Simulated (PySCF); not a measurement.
## Worked example: chemical shift, span and skew from a shielding tensor

Al(H)2(OH)(PH3) (AlH₆OP), SMILES P.[OH][AlH2] (of its parts, which are bonded in the computed structure), neutral, multiplicity 1. Atoms are numbered in the order given.

```xyz
9

Al    -0.8897     0.1201     0.6904
H     -0.6544    -0.9460     1.8626
H     -2.1059    -0.0212    -0.3324
O     -0.2668     1.7206     0.8733
H      0.2424     1.9913     1.6385
P      0.8288    -0.8653    -0.9842
H      2.2010    -1.0172    -0.6544
H      0.9896    -0.1850    -2.2180
H      0.5953    -2.1683    -1.4946
```
Charge 0, spin multiplicity 1.

Geometry: PBE0-D3(BJ)/def2-SVP.

GIAO shieldings from PBE0/pcSseg-1 in PySCF, non-relativistic, no solvent. The symmetric part of the tensor of P6 has the principal values 519.1, 537.7, 546.5 ppm. The same nucleus in PH3 has σ = 586.6 ppm at this level (PySCF, at its B3LYP-D3(BJ)/def2-TZVP geometry).

Task: Work out the isotropic shielding, the ³¹P shift against PH3, the span and the skew.

Result: 
σ(iso) = (σ11 + σ22 + σ33)/3 = 534.4 ppm. δ = σ(ref) − σ(iso) = 586.6 − (534.4) = 52.2 ppm.
Span Ω = σ33 − σ11 = 27.4 ppm. Skew κ = 3(σ(iso) − σ22)/Ω = -0.36. Tumbling in solution averages the tensor to δ; in a static solid the shielding alone would spread this spin-1/2 line over Ω.
